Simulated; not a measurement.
**Ligand exchange: C3H7ClMg + C3H7F → C3H7FMg + C3H7Cl**

Species: C3H7ClMg `C[CH](C)[Mg][Cl]`, singlet; C3H7F (2-fluoropropane) `CC(C)F`, singlet; C3H7FMg `C[CH](C)[Mg][F]`, singlet; C3H7Cl (2-chloropropane) `CC(C)Cl`, singlet. The partners trade Cl for F: Mg–Cl and C–F bonds give way to Mg–F and C–Cl.

Shapes, held fixed at every level: PBE0-D4/def2-TZVP. Programs: an electronic-structure code. The zero-point and thermal change to 298 K, harmonic and unscaled (PBE0-D4/def2-TZVP), is -1.5 kJ/mol.

Task: Estimate ΔH(298 K) of this reaction.

Result: The highest level, CCSD(T)/def2-TZVPP, gives ΔH(298 K) = +8.6 kJ/mol; the levels span +8.6 to +38.5. The column of differences is taken from that level and isn't an error. No measured value is set beside it here. Outer-core shells of Mg are correlated in most correlated rows, in sets that cover them unevenly. Core time is wall time times threads, on shared x86 and Arm servers, and rough.

| level | kind | ΔH(298 K) (kJ/mol) | less CCSD(T)/def2-TZVPP | core time (sum over the molecules) |
| --- | --- | --- | --- | --- |
| HF/def2-TZVPP | Hartree–Fock | +38.5 | +29.9 | – |
| BHLYP-D4/def2-TZVPP | global hybrid | +18.8 | +10.2 | 37 s |
| wB97M-V/def2-TZVPP | range-separated hybrid | +12.4 | +3.8 | 2.4 min |
| wB97X-V/def2-TZVPP | range-separated hybrid | +13.9 | +5.3 | 1.7 min |
| B2PLYP/def2-TZVPP | double hybrid | +8.9 | +0.3 | 68 s |
| CCSD/def2-SVP | coupled cluster or CI | +15.5 | +6.9 | – |
| CCSD(T)/def2-TZVPP | coupled cluster or CI | +8.6 | 0.0 | 50 min |

Run times: 28 timed runs behind this (inputs of 11 to 12 atoms) took 2.5 s to 6.8 min of wall time each (median 8.8 s), on 2 to 4 threads of Arm Neoverse V1 or Arm Neoverse V2 (where recorded). For example: BHLYP-D4/def2-TZVPP single point (4 runs), 2.5 to 4.2 s each; CCSD(T)/def2-TZVPP single point (4 runs), 69 s to 6.8 min each. The times give a sense of scale, and aren't a controlled comparison. Some hosts were shared, and the program was a development build.
